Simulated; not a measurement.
`[CH3][GeH]1[CH2][CH2]1` + `BCN=C=C` → `BC(C)N=C=C` + `[CH2]1[CH2][GeH2]1`  (formal exchange of groups at a C–Ge bond)

Computed with an electronic-structure code on PBE0-D4/def2-TZVP structures; ΔE is electronic, products minus reactants. CCSD(T)/CBS adds triple-zeta CCSD(T) − MP2 to the extrapolated MP2 energy (def2 sets, frozen cores). Functionals use def2-TZVPP. For Ge outer-core shells are correlated without core-valence functions, which leaves a few kJ/mol of doubt a bond. Scalar relativity is left out up to krypton. One conformer a species, not always the lowest.

| level | ΔE (kJ/mol) |
| --- | --- |
| ωB97X-V | 27.5 |
| MP2/def2-TZVPP | 29.5 |
| HF/def2-QZVPP | 27.2 |
| CCSD/CBS(def2) | 27.7 |

Task: What does CCSD(T)/CBS give? (An estimate is asked.)

Result: the program gave: +27.1 kJ/mol. The listed levels differ from it by 0.4, 2.4, 0.1, 0.6 kJ/mol.

Largest T1 diagnostic among the species: 0.013.

CCSD(T)/CBS has its own doubt, a few kJ/mol and more with outer-core shells, so smaller differences from it don't rank the levels.

Wall times of runs on species here (9 to 14 atoms): PBE0-D4/def2-TZVPP single point (4 runs), 2.5 to 3.3 s each; CCSD(T)/def2-TZVPP single point (4 runs), 79 s to 14 min each. They ran on 2 to 4 threads of Arm Neoverse V1 or Arm Neoverse V2. The hosts were shared, so the times are rough. The program was a development build.
